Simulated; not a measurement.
As V, 29 electrons, occupied as [Ar] 3d8 4s1 4d2 (not the ground configuration). All-electron calculation, scalar-relativistic Kohn-Sham, PBEsol, spin-polarised, spherical densities, point nucleus; open shells are filled with parallel spins first. Program: a radial shooting solver on a logarithmic mesh with Libxc functionals.

Unscreened Slater integrals over Kohn-Sham orbitals (cm^-1). They are taken over the spin-up orbitals.

F0(4d,4d): 92050
F2(4d,4d): 48293
F4(4d,4d): 32435
F0(4d,4s): 104730
G2(4d,4s): 44618
F0(4d,3d): 121940
F2(4d,3d): 23983
F4(4d,3d): 10733
G0(4d,3d): 8992.0
G2(4d,3d): 9669.0
G4(4d,3d): 7156.6
F0(4d,3p): 121930
F2(4d,3p): 22406
G1(4d,3p): 7002.8
G3(4d,3p): 6119.0
F0(4s,4s): 127400
F0(4s,3d): 160550
G2(4s,3d): 15241
F0(4s,3p): 161160
G1(4s,3p): 12577
F0(3d,3d): 324430
F2(3d,3d): 156270
F4(3d,3d): 98504
F0(3d,3p): 325540
F2(3d,3p): 156930
G1(3d,3p): 189320
G3(3d,3p): 117760
F0(3p,3p): 329900
F2(3p,3p): 165700

Derived for the open shells (J is the average intra-shell exchange parameter used in DFT+U). 3d: Racah B = F2/49 - 5 F4/441 = 2072 cm^-1, C = 35 F4/441 = 7818 cm^-1, C/B = 3.77, F4/F2 = 0.630, J = (F2 + F4)/14 = 18200 cm^-1. 4d: Racah B = F2/49 - 5 F4/441 = 617.8 cm^-1, C = 35 F4/441 = 2574 cm^-1, C/B = 4.17, F4/F2 = 0.672, J = (F2 + F4)/14 = 5766 cm^-1.

The calculation behind this took 0.16 s of wall time on one thread (processor not recorded).
